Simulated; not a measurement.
Species: the platinum ion Pt+. Configuration: [Xe] 4f14 5d9.

Method: scalar-relativistic Kohn-Sham, exchange-only PBE, spin-polarised, spherical densities, finite nucleus; open shells are filled with parallel spins first (spin-orbit coupling, left out, can overturn this in heavy ions); Fermi nuclear charge, rms radius 5.427 fm; computed with a radial shooting solver on a logarithmic mesh with Libxc functionals.

Energy parts (hartree):
total: -18404.6507
kinetic: 20520.4158
electron-nucleus: -45711.7436
Hartree: 7135.8458
exchange: -349.1686

Orbitals (lengths in bohr, moments of r in powers of bohr; r(90%) holds 90 % of the orbital's charge):
| orbital | occ. | eigenvalue (hartree) | <r^2> | r(90%) | <r> |
|---|---|---|---|---|---|
| 1s up | 1 | -2881.350 | 0.0004062 | 0.0313 | 0.01715 |
| 1s down | 1 | -2881.350 | 0.0004062 | 0.0313 | 0.01715 |
| 2s up | 1 | -506.4364 | 0.006203 | 0.112 | 0.07236 |
| 2s down | 1 | -506.4341 | 0.006203 | 0.112 | 0.07236 |
| 2p up | 3 | -439.0823 | 0.005202 | 0.106 | 0.06523 |
| 2p down | 3 | -439.0804 | 0.005202 | 0.106 | 0.06523 |
| 3s up | 1 | -119.1547 | 0.04005 | 0.274 | 0.1871 |
| 3s down | 1 | -119.1539 | 0.04005 | 0.274 | 0.1871 |
| 3p up | 3 | -99.53046 | 0.04106 | 0.281 | 0.1882 |
| 3p down | 3 | -99.52951 | 0.04106 | 0.281 | 0.1882 |
| 3d up | 5 | -78.21135 | 0.03401 | 0.264 | 0.1704 |
| 3d down | 5 | -78.20968 | 0.03401 | 0.264 | 0.1704 |
| 4s up | 1 | -25.80261 | 0.1945 | 0.595 | 0.4151 |
| 4s down | 1 | -25.80032 | 0.1945 | 0.595 | 0.4151 |
| 4p up | 3 | -19.36442 | 0.2220 | 0.641 | 0.4419 |
| 4p down | 3 | -19.36229 | 0.2220 | 0.641 | 0.4419 |
| 4d up | 5 | -11.53552 | 0.2535 | 0.699 | 0.4683 |
| 4d down | 5 | -11.53302 | 0.2534 | 0.699 | 0.4682 |
| 4f up | 7 | -2.83750 | 0.3254 | 0.834 | 0.5166 |
| 4f down | 7 | -2.83358 | 0.3246 | 0.833 | 0.5161 |
| 5s up | 1 | -4.01376 | 1.021 | 1.36 | 0.9535 |
| 5s down | 1 | -3.99546 | 1.018 | 1.36 | 0.9523 |
| 5p up | 3 | -2.33614 | 1.385 | 1.61 | 1.106 |
| 5p down | 3 | -2.31304 | 1.381 | 1.61 | 1.104 |
| 5d up | 5 | -0.50187 | 3.292 | 2.61 | 1.657 |
| 5d down | 4 | -0.47620 | 3.357 | 2.65 | 1.670 |
| 6s up | 0 | -0.45734 | 8.582 | 4.07 | 2.748 |
| 6s down | 0 | -0.44212 | 8.816 | 4.13 | 2.784 |
| 6p up | 0 | -0.23752 | 16.58 | 5.69 | 3.812 |
| 6p down | 0 | -0.22981 | 17.20 | 5.80 | 3.881 |

The highest occupied level is 5d down at -12.958 eV. The density falls to 0.001 e/bohr^3 at r = 3.90 bohr. Spin moment in Bohr magnetons: 1. The spin density at the nucleus is -5.777 e/bohr^3 (1s -0.046, 2s -0.574, 3s 0.021, 4s 0.638, 5s -5.817). For comparison, the ionisation energy in NIST's Atomic Spectra Database is 18.6 eV (measured). In exact Kohn-Sham theory the highest level is minus the ionisation energy, but local and semilocal functionals leave it too shallow, through self-interaction and a potential that decays too fast; potentials with the right tail come closer. The electron density at the nucleus is 2.116e+06 e/bohr^3 (large components only).

Cost: the calculation behind this took 0.33 s on one thread (processor not recorded).
